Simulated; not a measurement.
Reactions of `Cl[SiH2][SbH2]`.

Gas-phase electronic energies from the program, PBE0-D4/def2-TZVP geometries. CCSD(T)/CBS adds triple-zeta CCSD(T) − MP2 to the extrapolated MP2 energy (def2 sets, frozen cores). This one scheme is used for every species. Functionals use def2-TZVPP. Elements past krypton have def2 core potentials. For I, Sb outer-core shells are correlated without core-valence functions, which leaves a few kJ/mol of doubt a bond. One conformer a species, not always the lowest.

```
                                                                  reaction  MP2/CBS(def2) (kJ/mol)  ωB97M-V (kJ/mol)  CCSD(T)/CBS(def2) (kJ/mol)
                              `Cl[SiH2][SbH2]` + H₂ → `[SiH3][SbH2]` + HCl                      83                71                          72
                    `Cl[SiH2][SbH2]` + CH₃SH → `S[CH2][SbH2]` + `[SiH3]Cl`                      59                63                          60
                                      `Cl[SiH2][SbH2]` → `[SiH3][SbH][Cl]`                      34                33                          31
                        `Cl[SiH2][SbH2]` + `C=N` → `C=N[SiH2][SbH2]` + HCl                      53                55                          54
           `Cl[SiH2][SbH2]` + `F[SiH2]CS` → `SC[SiH2][SbH2]` + `F[SiH2]Cl`                     -11                -8                         -10
        `Cl[SiH2][SbH2]` + `CO[SiH](O)F` → `CO[SiH](F)O[SiH2]Cl` + stibine                     -80               -89                         -84
                            `Cl[SiH2][SbH2]` + H–F → `F[SiH2][SbH2]` + HCl                     -21               -31                         -27
                          `Cl[SiH2][SbH2]` + HI → `[SbH2][I]` + `[SiH3]Cl`                     -62               -56                         -58
                         `Cl[SiH2][SbH2]` + CH₃OH → `OC[SiH2][SbH2]` + HCl                     110               104                         104
`Cl[SiH2][SbH2]` + `BN[SiH2][SiH3]` → `BN([SiH2][SiH3])[SiH2]Cl` + stibine                     -22               -28                         -23
```

Largest T1 diagnostic: 0.014, for `C=N[SiH2][SbH2]`.

Wall times of runs on species here (2 to 15 atoms): PBE0-D4/def2-TZVPP single point (24 runs), 0.05 to 6.5 s each on 2 to 4 threads, plus one NVIDIA H100 GPU for 2 of the runs; wB97M-V/def2-TZVPP single point (24 runs), 0.15 to 15 s each on 2 to 4 threads, plus one NVIDIA H100 GPU for 2 of the runs; PBE0-D4/def2-TZVP relaxation (24 runs), 0.15 s to 2.6 min each on 2 to 4 threads, plus one NVIDIA H100 GPU for 2 of the runs; PBE0-D4/def2-TZVP vibrational analysis (19 runs), 0.15 s to 2.1 min each on 2 to 4 threads. They ran on various AMD EPYC, Arm Neoverse and Intel Xeon processors (where recorded). Some hosts and some GPUs were shared, so the times are rough. The program was a development build.
